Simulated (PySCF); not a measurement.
Mean harmonic wavenumber (cm⁻¹) of eight silicon and germanium compounds: PBE-D3(BJ) beside PBE0-D3(BJ), computed with PySCF for isolated molecules in the bases named; differences from unrounded values. The eight are the first of their class met in an unordered collection, after screening for sound electronic states; none was chosen by its value. Each level has its own optimised geometry.

```
molecule                                                        basis  PBE0-D3(BJ)  PBE-D3(BJ)  difference
-----------------------------------------------------------  --------  -----------  ----------  ----------
Si(AsH2)2(F)(H) (As₂FH₅Si), SMILES [SiH]([AsH2])(F)[AsH2]    def2-SVP          921         884         -37
H10N2Si3, SMILES N[SiH2]N[SiH2][SiH3]                        def2-SVP         1148        1110         -38
C2H11NSi2, SMILES C[SiH2]N[SiH2]C                            def2-SVP         1297        1257         -40
Se(OH)(OSiH3) (H4O2SeSi), SMILES O([Se]O)[SiH3]              def2-SVP         1067        1023         -44
Si(CF3)(H)2(OH) (CH₃F₃OSi), SMILES [SiH2](O)C(F)(F)F         def2-SVP          962         921         -41
Ge(Me)(NH2)3 (CH9GeN3), SMILES [CH3][Ge]([NH2])([NH2])[NH2]  def2-SVP         1390        1345         -44
C₃H₈GeSi, SMILES CC1=[CH][GeH2][SiH2]1                       def2-SVP         1228        1185         -44
C3H8N2Si, SMILES N[C@@H]1CN=C1[SiH3]                         def2-SVP         1315        1266         -50
```

PBE-D3(BJ) lies below PBE0-D3(BJ) in 8 and above it in 0 of the eight; the mean signed difference is -42 and the largest -50 cm⁻¹.
